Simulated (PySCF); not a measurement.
**Static response to an electric field**

Compound: TaCp(OMe)4, C9H17O4Ta (singlet state).
Structure used (PBE0-D3(BJ)/def2-SVP), in Å, numbered top down from 1:
```xyz
31
C9H17O4Ta angstrom
Ta     0.004    0.000   -0.090
C      1.183   -0.597    1.999
C     -0.191   -0.827    2.255
C     -0.858    0.419    2.220
C      0.102    1.423    1.941
C      1.365    0.794    1.808
H      1.957   -1.359    1.919
H     -0.661   -1.799    2.399
H     -1.929    0.577    2.335
H     -0.099    2.485    1.817
H      2.303    1.290    1.560
O      1.702   -0.144   -1.010
C      2.586    0.658   -1.709
H      2.986    0.123   -2.588
H      3.444    0.951   -1.074
H      2.080    1.580   -2.052
O     -0.063    1.715   -0.994
C     -1.021    2.678   -1.266
H     -0.776    3.210   -2.202
H     -1.074    3.431   -0.455
H     -2.019    2.215   -1.368
O     -1.904    0.025   -0.461
C     -2.933   -0.891   -0.314
H     -2.599   -1.903   -0.605
H     -3.794   -0.604   -0.944
H     -3.287   -0.942    0.735
O     -0.168   -1.882   -0.522
C      0.694   -2.934   -0.781
H      1.618   -2.570   -1.267
H      0.212   -3.673   -1.445
H      0.982   -3.458    0.152
```

Level: B3LYP/def2-SVPD (PySCF), static field, nuclei fixed, core orbitals frozen in the response. The polarisability tensor in these axes (au):

```
x   172.85  -0.97  -5.44
y    -0.97 173.25  -3.58
z    -5.44  -3.58 154.84
```

Task: Diagonalise the tensor; give its mean and Δα, where Δα² is half the sum of the squared differences of the eigenvalues.

Result: Principal values 152.65, 173.91 and 174.37 au; mean 166.98 au = 24.74 Å³ = 27.53 × 10⁻⁴⁰ C²·m²/J; Δα = 21.49 au (13 % of the mean).

Task: What is the dipole moment, and where does it point?

Result: (0.32, 0.13, 1.66) D, 1.69 D in size, pointing from the negative to the positive side. Measured along this direction, the outermost atoms are H19 and H14 at the negative end and H7, C2, C3, C6 and 4 more at the positive end.

Task: What would n − 1 = 2πNα be for an ideal gas of these molecules at 350 K and 1 atm, electronic part alone?

Result: N = p/kT = 2.0968 × 10¹⁹ cm⁻³, so n − 1 = 2π × N × 24.74 × 10⁻²⁴ cm³ = 3260 × 10⁻⁶ at long wavelengths.

Task: Molar refractivity from α?

Result: Lorentz–Lorenz: R = (4π/3)N_A α = 2.5225 cm³/(mol·Å³) × 24.74 Å³ = 62.4 cm³/mol, in the limit of long wavelengths.

Task: Sum over states: ᾱ = Σ f/ω², ω in Eh. What share falls to these 10 lowest TDDFT singlets (eV, f)? 4.17, 0.0043; 4.19, 0.0044; 4.50, 0.0020; 4.80, 0.0056; 4.81, 0.0055; 5.09, 0.0037; 5.12, 0.0396; 5.15, 0.0425; 5.56, 0.0034; 5.62, 0.0114.

Result: They add up to 3.56 au, 2.1 % of the 166.98 au; the largest single term is 1.19 au, from the state at 5.15 eV. Terms in order: 0.18, 0.18, 0.07, 0.18, 0.18, 0.11, 1.12, 1.19, 0.08, 0.27 au. Higher excitations give the rest. The strengths listed sum to 0.122.

Isolated species at its PBE0-D3(BJ)/def2-SVP geometry, gas phase. Atoms past krypton carry effective core potentials; spin–orbit coupling is left out.

Cost: the TDDFT B3LYP/def2-SVPD run behind this (31 atoms in its input) took 2.9 min of wall time on 2 threads of Intel Xeon 6975P-C, with a peak memory of 3.5 GiB. The host was shared with other jobs, which can slow a run.
